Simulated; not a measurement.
Gas-phase electronic energies from the program, PBE0-D4/def2-TZVP geometries. CBS: MP2 limit from def2 TZ/QZ plus the TZ coupled-cluster correction, frozen cores. DFT in def2-TZVPP. For Ge outer-core shells are correlated without core-valence functions, which leaves a few kJ/mol of doubt a bond. Scalar relativity is left out up to krypton. Each species was taken in one conformer, which may not be the lowest.

Reaction (formal exchange of groups at a Ge–Ge bond): `[OH][GeH]([F])[GeH3]` + `CCN` → `N[CH2][GeH3]` + `[CH3][GeH]([OH])[F]`

`[OH][GeH]([F])[GeH3]`:

Z-matrix (Å, degrees):
```
Ge
F 1 1.748
Ge 1 2.419 2 108.4
O 1 1.769 2 106.6 3 114.6
H 1 1.543 2 103.8 3 -128.6
H 3 1.534 1 109.1 2 -179.5
H 3 1.532 1 108.9 2 60.2
H 3 1.534 1 108.9 2 -60.0
H 4 0.961 1 113.4 2 66.2
```

`CCN`:

```xyz
10

C    -0.575   -0.362    0.830
C    -0.023   -0.286   -0.585
N     0.918    0.793   -0.839
H    -1.274   -1.196    0.943
H    -1.106    0.558    1.093
H     0.231   -0.501    1.557
H    -0.849   -0.182   -1.297
H     0.473   -1.228   -0.838
H     1.716    0.716   -0.219
H     0.487    1.689   -0.645
```

`N[CH2][GeH3]`:

Z-matrix (Å, degrees):
```
C
Ge 1 1.966
N 1 1.455 2 109.9
H 1 1.093 2 106.8 3 118.0
H 1 1.100 2 108.8 3 -126.9
H 2 1.540 1 110.4 3 173.0
H 2 1.542 1 108.9 3 53.8
H 2 1.536 1 110.6 3 -65.7
H 3 1.013 1 111.1 2 176.9
H 3 1.012 1 111.0 2 -64.1
```

`[CH3][GeH]([OH])[F]`:

```xyz
9

C    -0.441   -0.495   -1.151
Ge   -0.117    0.194    0.615
O     1.502    0.900    0.604
F    -0.074   -1.146    1.730
H     0.373   -1.168   -1.422
H    -0.482    0.323   -1.872
H    -1.384   -1.042   -1.175
H    -1.144    1.165    1.222
H     1.766    1.267    1.450
```

```csv
species,PBE-QIDH energy (Eh)
`[OH][GeH]([F])[GeH3]`,-4330.85399
`CCN`,-135.04485
`N[CH2][GeH3]`,-2173.37294
`[CH3][GeH]([OH])[F]`,-2292.52169
```

Question: Work out ΔE.

Answer: ΔE = (-2173.37294) + (-2292.52169) − (-4330.85399) − (-135.04485) = 0.00421 Eh = +11.1 kJ/mol. CCSD(T)/CBS gives +7.7 kJ/mol.

Question: What do rigid-rotor, harmonic-oscillator terms from PBE0-D4/def2-TZVP frequencies (298.15 K, 1 bar) make of the CCSD(T)/CBS value? (Best estimate.)

Answer: Computed: ΔZPE = -5.1 kJ/mol, ΔH = +2.5 kJ/mol, ΔS = 0 J/(mol·K), ΔG = +2.6 kJ/mol.

Largest T1 diagnostic among the species: 0.012.

At CCSD(T), def2-SVP lies +12.1 kJ/mol from the extrapolated value and def2-TZVPP −0.1 kJ/mol. From BLYP to BHLYP (50 % exact exchange), in def2-TZVPP and without D4, ΔE moves by −4.9 kJ/mol.

Wall-clock times of runs on species here (9 to 10 atoms): PBE0-D4/def2-TZVPP single point (4 runs), 1.2 to 2.5 s each; CCSD(T)/def2-SVP single point (4 runs), 1.2 to 4.8 s each; PBE0-D4/def2-TZVP relaxation (4 runs), 7.5 to 28 s each; PBE0-D4/def2-TZVP vibrational analysis (4 runs), 47 s to 2 min each; CCSD(T)/def2-TZVPP single point (4 runs), 19 s to 1.8 min each. They ran on 2 to 4 threads of Arm Neoverse V1 or Intel Xeon Platinum 8488C (where recorded). Some hosts were shared, and the program was a development build.
